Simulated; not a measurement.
Species: the gold ion Au2+. Configuration: [Xe] 4f14 5d9. Method: scalar-relativistic Kohn-Sham, exchange-only LDA, spin-polarised, spherical densities, point nucleus; open shells are filled with parallel spins first (spin-orbit coupling, left out, can overturn this in heavy ions); computed with a radial shooting solver on a logarithmic mesh with Libxc functionals.

X-ray form factor f0, the Fourier transform of the density (f0(0) = 77):

| sin(theta)/lambda (1/angstrom) | f0 (electrons) |
|---|---|
| 0.05 | 76.228 |
| 0.1 | 74.064 |
| 0.15 | 70.890 |
| 0.2 | 67.161 |
| 0.25 | 63.263 |
| 0.3 | 59.458 |
| 0.4 | 52.606 |
| 0.5 | 46.901 |
| 0.6 | 42.145 |
| 0.8 | 34.506 |
| 1 | 28.478 |
| 1.25 | 22.775 |
| 1.5 | 18.911 |
| 2 | 14.701 |

Timing: the run behind this took 0.42 s of wall time on one thread of Arm Neoverse N1. The host was shared with other jobs, which can slow a run.
